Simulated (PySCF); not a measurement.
Method: PySCF with B3LYP-D3(BJ)/def2-TZVP // r2SCAN-D4/def2-SVP. Gas-phase values, no solvent. One relaxed conformer stands for a flexible species; it need not be the lowest. B3LYP has the VWN-RPA correlation part, as in Gaussian. 

Reference species: [Hf(F)3(OCH3)] (neutral, multiplicity 1).

```
Property                                  Value
-------------------------------------  --------
HOMO                                   -8.86 eV
charge on the central atom (Mulliken)    1.67 e
coordination number                           4
```

Changed species: [Hf(F)(OCH3)3] (3 of 4 F replaced by OCH3; the reference has 1 of 4 F replaced by OCH3).

Problem. Give the shifts of the HOMO, charge on the central atom (Mulliken) and coordination number.

Solution. the HOMO rises by 1.24 eV, to -7.62 eV; the charge on the central atom (Mulliken) falls by 0.12 e, to 1.55 e; the coordination number hardly moves.
